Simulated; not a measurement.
One composition, many first guesses: C2H8Si3. Multiplicity 1 throughout.

A. [SiH][SiH2]CC=[SiH2]
B. C[Si]1=[SiH][SiH2]C1
C. C[Si@@H]1C=[Si]1[SiH3]
D. C=[SiH]/C=[SiH]\[SiH3]
E. [SiH3]C1=[SiH][C@@H]1[SiH3]

Problem. Say which proposals end with the intended bond graph after optimisation with PBE0/def2-TZVP, restricted.

Solution. B, C, D, E. The others end as: A → C1[SiH2][Si@H]2[SiH2][C@@H]12.

```tsv
	first stationary point	ΔE (kcal/mol)
A	minimum	14.3
B	first-order saddle (Cs; mode on H; against the end: another conformation, C–Si–C–H torsions 0/63/120° against 60/63/180°)	0.0
C	minimum	25.2
D	minimum	41.2
E	minimum	68.7
```

A symmetric start tends to keep its symmetry and may stop on a saddle point; such points were followed down their imaginary modes. ΔE is the electronic energy of the final structure above the lowest one found. Bonds are judged by distance (1.2 times the sum of covalent radii, 1.32 for bridging hydrogen, 1.5 where pieces are held stiffly; atoms across a flat four-ring of two O, N, S or halogen bridges, and doubly bridged s-block atoms, are not joined). These are local relaxations, not a global search. Each isomer stands in the conformation that its start led to.
